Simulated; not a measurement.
Reaction (formal hydrolysis of a C–C bond): `BCCS` + H₂O → `OCS` + `BC`

Isolated molecules relaxed with PBE0-D4/def2-TZVP; ΔE leaves out vibrations. CBS: MP2 limit from def2 TZ/QZ plus the TZ coupled-cluster correction, frozen cores. This one scheme is used for every species. Functionals use def2-TZVPP. Each species was taken in one conformer, which may not be the lowest.

`BCCS`:

Z-matrix (Å, degrees):
```
C
C 1 1.517
B 1 1.552 2 117.3
H 1 1.098 2 111.1 3 -127.5
H 1 1.104 2 109.9 3 119.5
S 2 1.814 1 115.0 3 -171.1
H 2 1.092 1 111.1 3 64.5
H 2 1.093 1 110.5 3 -53.6
H 3 1.197 1 119.4 2 -173.7
H 3 1.199 1 121.9 2 8.3
H 6 1.343 2 96.8 1 -60.6
```

H₂O:

```xyz
3

O     0.358   -0.144   -0.053
H    -0.468   -0.491   -0.397
H     0.110    0.634    0.451
```

`OCS`:

Z-matrix (Å, degrees):
```
C
S 1 1.793
O 1 1.405 2 110.6
H 1 1.095 2 109.2 3 123.4
H 1 1.097 2 104.5 3 -120.8
H 2 1.343 1 96.4 3 -70.0
H 3 0.962 1 108.1 2 177.5
```

`BC`:

Cartesian coordinates in Å:
```
B 0.201 -0.632 0.577
C -0.144 0.534 -0.381
H 1.329 -1.025 0.687
H -0.659 -1.212 1.177
H 0.670 1.235 -0.572
H -0.334 0.026 -1.343
H -1.063 1.073 -0.144
```

| level | ΔE (kJ/mol) |
| --- | --- |
| r2SCANh-D4 | 41.5 |
| RPA@PBE/def2-TZVPP | 43.5 |
| CCSD(T)/def2-SVP | 38.8 |
| SCS-MP2/def2-QZVPP | 50.1 |

Problem. What does CCSD(T)/CBS give? (An estimate is asked.)

Solution. The program gave: +51.2 kJ/mol. The listed levels differ from it by -9.7, -7.7, -12.4, -1.1 kJ/mol.

Largest T1 diagnostic among the species: 0.011.

The D4 term adds +6.4 kJ/mol with B3LYP and +3.7 kJ/mol with PBE0; it sums over pairs of atoms, weighted by their polarisabilities, and B3LYP, whose exchange is more repulsive, gets the larger term. At CCSD(T), def2-SVP lies −12.4 kJ/mol from the extrapolated value and def2-TZVPP −4.0 kJ/mol. From BLYP to BHLYP (50 % exact exchange), in def2-TZVPP and without D4, ΔE moves by +6.7 kJ/mol.

CCSD(T)/CBS has its own doubt, a few kJ/mol and more with outer-core shells, so smaller differences from it don't rank the levels.

B3LYP here is the variant with VWN-RPA as its local correlation; programs differ in this.

Wall-clock times of runs on species here (3 to 11 atoms): CCSD(T)/def2-SVP single point (4 runs), 0.15 to 5.5 s each; r2SCANh-D4/def2-TZVPP single point (4 runs), 0.4 to 8.5 s each; PBE0-D4/def2-TZVP relaxation (4 runs), 0.8 to 68 s each; PBE0-D4/def2-TZVP vibrational analysis (4 runs), 0.8 s to 3.6 min each. They ran on 2 threads of Arm Neoverse V1 or Intel Xeon Platinum 8488C (where recorded). Some hosts were shared, so the times are rough. The program was a development build.
